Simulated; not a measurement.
Results of a calculation; reference values are marked as such.
Species: Md V. Configuration: [Rn] 5f11.

Code: a radial shooting solver on a logarithmic mesh with Libxc functionals. Model: Dirac Kohn-Sham, PBEsol, spin-unpolarised, spherical densities, finite nucleus; open shells fill j = l - 1/2 first; Fermi nuclear charge, rms radius 5.89 fm (estimated from 0.836 A^(1/3) + 0.57 fm).

Energy parts (eV):
| part | energy |
|---|---|
| total | -974156.59 |
| kinetic | 1262708.29 |
| electron-nucleus | -2575527.58 |
| Hartree | 353952.06 |
| exchange-correlation | -15289.36 |

Orbitals (lengths in bohr, moments of r in powers of bohr; <r^-3> diverges for s and p1/2):
| orbital | occ. | eigenvalue (eV) | <r^-3> | <r^2> | <r^4> | small-component weight |
|---|---|---|---|---|---|---|
| 1s1/2 | 2 | -145767.8 | - | 0.0001991 | 1.175e-07 | 1.59e-01 |
| 2s1/2 | 2 | -28280.96 | - | 0.002883 | 0.00001512 | 3.82e-02 |
| 2p1/2 | 2 | -27410.34 | - | 0.001935 | 8.330e-06 | 3.85e-02 |
| 2p3/2 | 4 | -21255.36 | 49870 | 0.003089 | 0.00001881 | 3.11e-02 |
| 3s1/2 | 2 | -7379.020 | - | 0.01875 | 0.0005371 | 1.33e-02 |
| 3p1/2 | 2 | -6969.564 | - | 0.01663 | 0.0004453 | 1.33e-02 |
| 3p3/2 | 4 | -5517.238 | 12890 | 0.02265 | 0.0008035 | 1.11e-02 |
| 3d3/2 | 4 | -4871.790 | 2317 | 0.01678 | 0.0004958 | 1.10e-02 |
| 3d5/2 | 6 | -4594.857 | 1678 | 0.01835 | 0.0005825 | 1.05e-02 |
| 4s1/2 | 2 | -2011.343 | - | 0.08534 | 0.01042 | 5.00e-03 |
| 4p1/2 | 2 | -1819.296 | - | 0.08396 | 0.01032 | 4.91e-03 |
| 4p3/2 | 4 | -1423.147 | 3582 | 0.1095 | 0.01738 | 4.07e-03 |
| 4d3/2 | 4 | -1119.834 | 616.8 | 0.1063 | 0.01727 | 3.85e-03 |
| 4d5/2 | 6 | -1049.902 | 432.9 | 0.1140 | 0.01978 | 3.66e-03 |
| 4f5/2 | 6 | -650.0953 | 112.9 | 0.1025 | 0.01815 | 3.31e-03 |
| 4f7/2 | 8 | -630.5477 | 104.2 | 0.1060 | 0.01935 | 3.24e-03 |
| 5s1/2 | 2 | -500.6418 | - | 0.3464 | 0.1675 | 1.76e-03 |
| 5p1/2 | 2 | -420.4707 | - | 0.3677 | 0.1918 | 1.65e-03 |
| 5p3/2 | 4 | -316.5483 | 933.9 | 0.4797 | 0.3270 | 1.33e-03 |
| 5d3/2 | 4 | -198.9960 | 138.8 | 0.5746 | 0.4934 | 1.11e-03 |
| 5d5/2 | 6 | -183.5994 | 95.47 | 0.6198 | 0.5752 | 1.04e-03 |
| 5f5/2 | 6 | -53.5662 | 14.46 | 1.165 | 2.552 | 6.03e-04 |
| 5f7/2 | 5 | -51.1774 | 12.99 | 1.229 | 2.864 | 5.76e-04 |
| 6s1/2 | 2 | -107.1622 | - | 1.616 | 3.711 | 4.44e-04 |
| 6p1/2 | 2 | -82.2343 | - | 1.948 | 5.517 | 3.67e-04 |
| 6p3/2 | 4 | -64.4211 | 152.2 | 2.677 | 10.41 | 2.66e-04 |

The highest occupied level is 5f7/2 at -51.177 eV. For comparison, the ionisation energy in NIST's Atomic Spectra Database is 54 eV (theoretical). In exact Kohn-Sham theory the highest level is minus the ionisation energy, but local and semilocal functionals leave it too shallow, through self-interaction and a potential that decays too fast; potentials with the right tail come closer. The density falls to 0.001 e/bohr^3 at r = 3.14 bohr.

Beside tabulated values, note that spin-unpolarised runs miss the spin-polarisation part of the exchange energy of open shells.

Cost: the calculation behind this took 0.26 s of wall time on one thread (processor not recorded).
